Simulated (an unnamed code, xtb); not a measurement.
**Relative energy of two structures of C3H3FO2Sn**

We compare I, a singlet given by its coordinates, with II, `FC1=[O+][SnH-][O]C=C1`, a singlet. Both are isolated molecules in the gas phase, relaxed with PBE0-D4/def2-SVP.

I (Å):

```xyz
10

C    -1.4238    1.5037   -2.1873
C    -0.1395    1.1982   -1.8745
C     0.1194    0.7458   -0.5024
F     2.1208   -1.3899   -2.2668
O     1.2562    0.4459   -0.1393
O     0.9059    1.2830   -2.6574
Sn    2.7232    0.4543   -1.9772
H    -1.6925    1.8469   -3.1878
H    -2.2084    1.4081   -1.4353
H    -0.7191    0.6849    0.2177
```

Close contacts (Å): C1–C2 1.36, C2–C3 1.47, C2–O6 1.31, C3–O5 1.23, F4–Sn7 1.96, O5–Sn7 2.35, O6–Sn7 2.11, C1–H8 1.09, C1–H9 1.09, C3–H10 1.11.

II (Å):

```yaml
atoms:
  - { symbol: C, position_ang: [-0.8353, 1.5817, -2.0930] }
  - { symbol: C, position_ang: [0.2283, -0.2051, -0.7835] }
  - { symbol: C, position_ang: [-0.8273, 0.2884, -1.5442] }
  - { symbol: F, position_ang: [-1.9592, 1.9235, -2.7014] }
  - { symbol: O, position_ang: [0.0428, 2.4519, -2.0752] }
  - { symbol: O, position_ang: [1.3357, 0.3462, -0.5190] }
  - { symbol: Sn, position_ang: [2.1619, 2.1694, -1.3977] }
  - { symbol: H, position_ang: [2.4464, 1.2605, -2.9133] }
  - { symbol: H, position_ang: [0.0831, -1.2061, -0.3356] }
  - { symbol: H, position_ang: [-1.7198, -0.3221, -1.6692] }
```

Runs give these differences E(II) − E(I): GFN2-xTB +0.684 eV; HF/STO-3G −0.963 eV (at GFN2-xTB geometries); r2SCAN-D4/def2-SVP +0.457 eV (at GFN2-xTB geometries).

Problem. Estimate E(II) − E(I) at the level CCSD(T)/def2-SVP + ΔMP2/def2-TZVPP.

Solution. Calculated at CCSD(T)/def2-SVP + ΔMP2/def2-TZVPP: E(II) − E(I) = +1.092 eV, so structure I lies lower.

How the difference moves with the method:

```json
{"level": "GFN2-xTB", "geometry": "GFN2-xTB", "E(II) − E(I) (eV)": "+0.684", "departure from the last row (eV)": "−0.408", "job, with rough time for the two": "optimisation"}
{"level": "HF/STO-3G", "geometry": "GFN2-xTB", "E(II) − E(I) (eV)": "−0.963", "departure from the last row (eV)": "−2.055", "job, with rough time for the two": "single point, 1.3 s"}
{"level": "r2SCAN-D4/def2-SVP", "geometry": "GFN2-xTB", "E(II) − E(I) (eV)": "+0.457", "departure from the last row (eV)": "−0.635", "job, with rough time for the two": "single point, 3.5 s"}
{"level": "PBE0-D4/def2-SVP", "geometry": "PBE0-D4/def2-SVP", "E(II) − E(I) (eV)": "+0.524", "departure from the last row (eV)": "−0.568", "job, with rough time for the two": "optimisation, 69 s"}
{"level": "HF/def2-SVP", "geometry": "PBE0-D4/def2-SVP", "E(II) − E(I) (eV)": "+0.494", "departure from the last row (eV)": "−0.598", "job, with rough time for the two": "part of the CCSD(T) run"}
{"level": "MP2/def2-SVP", "geometry": "PBE0-D4/def2-SVP", "E(II) − E(I) (eV)": "+0.829", "departure from the last row (eV)": "−0.263", "job, with rough time for the two": "part of the CCSD(T) run"}
{"level": "CCSD(T)/def2-SVP", "geometry": "PBE0-D4/def2-SVP", "E(II) − E(I) (eV)": "+0.781", "departure from the last row (eV)": "−0.311", "job, with rough time for the two": "single point"}
{"level": "CCSD(T)/def2-SVP + ΔMP2/def2-TZVPP", "geometry": "PBE0-D4/def2-SVP", "E(II) − E(I) (eV)": "+1.092", "departure from the last row (eV)": "", "job, with rough time for the two": "single point, 59 s"}
```

HF/STO-3G puts the two in the other order. The largest departure from CCSD(T)/def2-SVP + ΔMP2/def2-TZVPP is that of HF/STO-3G, 2.055 eV. The last row adds to CCSD(T) the change of the MP2 difference between the two basis sets, here +0.311 eV, a large step that makes the value less sure.

With thermal terms from frequencies at re-optimised GFN2-xTB minima (ideal gas, soft modes damped towards free rotors, one conformer each, 298.15 K, 1 atm): the zero-point term adds −0.092 eV; ΔH is +0.988 and ΔG +1.020 eV.

The correlated steps freeze 10 core orbitals; the filled d shell of Sn is correlated, in a basis made for valence electrons. Atoms past krypton carry core potentials in the def2 sets, other sets are all-electron and non-relativistic, and no spin–orbit term is included. Run with the unnamed code, xtb 6.7.1; the last row on 2 threads of Intel(R) Xeon(R) 6975P-C (Granite Rapids) on a shared host.
